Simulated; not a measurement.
All-electron atom: Zr I in [Ar] 3d10 4s2 4p5 4d3 5s2 (not the ground configuration).

All-electron calculation, Dirac Kohn-Sham, PBE, spin-unpolarised, spherical densities, finite nucleus; open shells fill j = l - 1/2 first; Fermi nuclear charge, rms radius 4.2694 fm. Program: a radial shooting solver on a logarithmic mesh with Libxc functionals.

Energy parts (eV):
part                       energy
total                  -97903.003
kinetic                101174.264
electron-nucleus      -236178.718
Hartree                 40201.682
exchange-correlation    -3100.231

Orbitals (lengths in bohr, moments of r in powers of bohr; r(max) is where P^2 peaks):
[
 {"orbital": "1s1/2", "occ.": "2", "eigenvalue (eV)": "-17820.66", "<r^2>": "0.001853", "r(max)": "0.02414", "small-component weight": "2.12e-02"},
 {"orbital": "2s1/2", "occ.": "2", "eigenvalue (eV)": "-2471.479", "<r^2>": "0.03111", "r(max)": "0.1371", "small-component weight": "4.31e-03"},
 {"orbital": "2p1/2", "occ.": "2", "eigenvalue (eV)": "-2262.729", "<r^2>": "0.02360", "r(max)": "0.1070", "small-component weight": "4.31e-03"},
 {"orbital": "2p3/2", "occ.": "4", "eigenvalue (eV)": "-2176.856", "<r^2>": "0.02498", "r(max)": "0.1106", "small-component weight": "4.18e-03"},
 {"orbital": "3s1/2", "occ.": "2", "eigenvalue (eV)": "-407.6239", "<r^2>": "0.2408", "r(max)": "0.4083", "small-component weight": "1.12e-03"},
 {"orbital": "3p1/2", "occ.": "2", "eigenvalue (eV)": "-329.8832", "<r^2>": "0.2413", "r(max)": "0.3962", "small-component weight": "1.07e-03"},
 {"orbital": "3p3/2", "occ.": "4", "eigenvalue (eV)": "-316.2085", "<r^2>": "0.2523", "r(max)": "0.4054", "small-component weight": "1.03e-03"},
 {"orbital": "3d3/2", "occ.": "4", "eigenvalue (eV)": "-179.1401", "<r^2>": "0.2452", "r(max)": "0.3459", "small-component weight": "9.17e-04"},
 {"orbital": "3d5/2", "occ.": "6", "eigenvalue (eV)": "-176.6411", "<r^2>": "0.2489", "r(max)": "0.3486", "small-component weight": "9.07e-04"},
 {"orbital": "4s1/2", "occ.": "2", "eigenvalue (eV)": "-56.3652", "<r^2>": "1.646", "r(max)": "1.074", "small-component weight": "2.39e-04"},
 {"orbital": "4p1/2", "occ.": "2", "eigenvalue (eV)": "-35.3375", "<r^2>": "2.041", "r(max)": "1.156", "small-component weight": "1.97e-04"},
 {"orbital": "4p3/2", "occ.": "3", "eigenvalue (eV)": "-33.5159", "<r^2>": "2.135", "r(max)": "1.181", "small-component weight": "1.90e-04"},
 {"orbital": "5s1/2", "occ.": "2", "eigenvalue (eV)": "-4.6004", "<r^2>": "15.14", "r(max)": "3.077", "small-component weight": "2.94e-05"},
 {"orbital": "4d3/2", "occ.": "3", "eigenvalue (eV)": "-4.5380", "<r^2>": "5.676", "r(max)": "1.544", "small-component weight": "8.69e-05"},
 {"orbital": "4d5/2", "occ.": "0", "eigenvalue (eV)": "-4.3918", "<r^2>": "5.812", "r(max)": "1.556", "small-component weight": "8.53e-05"}
]

The highest occupied level is 4d3/2 at -4.538 eV. The electron density at the nucleus is 7.476e+04 e/bohr^3.

The calculation behind this took 0.13 s (wall time) on one thread (processor not recorded).
